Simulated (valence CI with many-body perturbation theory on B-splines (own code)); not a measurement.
# Es LXXVII: calculated level list

Calculated by configuration interaction combined with many-body perturbation theory (CI+MBPT): five valence electrons over a frozen Dirac-Fock core [Ar], radial functions for each j: 7 s, 7 p, 8 d, 6 f, 4 g, 1 h, with the one-electron correlation potential Σ1, the two-electron term Σ2, the three-electron term Σ3, Breit, model QED; selected CI, second order for the rest (own B-spline code, finite nucleus).

The last digits are not significant, and no measured levels were compared; by estimate large intervals hold to a few tenths of a per cent, small ones and those within an open d or f shell to about a per cent. The list stops below the first excitations out of the core. Only levels of the ground parity were solved; by the run's estimate the other parity begins above the list, which can be wrong where configurations are misplaced.

Levels 1 to 10 of 10, with energies above the lowest level, (3d3/2^4 3d5/2) J=5/2. "Leading %" is the weight of the configuration and term that name the level; weights of strongly mixed levels are sums over their largest components and can fall short. In the jj column 3d3/2^4 stands for four electrons in 3d with j = 3/2. Lifetimes count E1, E2, E3, M1 and M2 decay at the calculated energies, and are blank where another channel may lead or the interval is too uncertain; long ones can be off by a factor of two.

```
No.  Configuration  Term     J  E (cm⁻¹)  Leading %  Lifetime  Second component      g               Leading jj
  1            3d5    2D   5/2         0         29                 21 % 3d5 4P  1.204    3d3/2^4 3d5/2 (100 %)
  2            3d5    6S   5/2   2118500         28   3.78 ns       26 % 3d5 4P  1.296   3d3/2^3 3d5/2^2 (99 %)
  3            3d5    2H  11/2   2233600         48                 27 % 3d5 4G  1.074  3d3/2^3 3d5/2^2 (100 %)
  4            3d5    4G   7/2   2236600         29   9.18 ns       27 % 3d5 2F  1.151  3d3/2^3 3d5/2^2 (100 %)
  5            3d5    4D   3/2   2272900         36   4.37 ns       25 % 3d5 4P  1.087  3d3/2^3 3d5/2^2 (100 %)
  6            3d5    2G   9/2   2316700         38   16.2 μs       23 % 3d5 4F  1.112  3d3/2^3 3d5/2^2 (100 %)
  7            3d5    2D   5/2   2374200         43    573 ns       22 % 3d5 2F  1.108   3d3/2^3 3d5/2^2 (99 %)
  8            3d5    2F   7/2   2419400         39    141 ns       38 % 3d5 2G  1.045  3d3/2^3 3d5/2^2 (100 %)
  9            3d5    2S   1/2   2449900         38   3.89 μs       30 % 3d5 4P  1.671   3d3/2^3 3d5/2^2 (99 %)
 10            3d5    2D   3/2   2665000         68   97.8 ns       14 % 3d5 4F  0.803   3d3/2^3 3d5/2^2 (99 %)
```

The ionisation energy to 3d4 3P_0 of the next ion comes out as 9908.3 eV (NIST: 9910 ± 110 eV (theoretical)). All 10 levels together are meant to be complete up to 3004100 cm⁻¹.

The calculation behind this took 74 s of wall time on one thread of Arm Neoverse V1. The host was shared with other jobs.
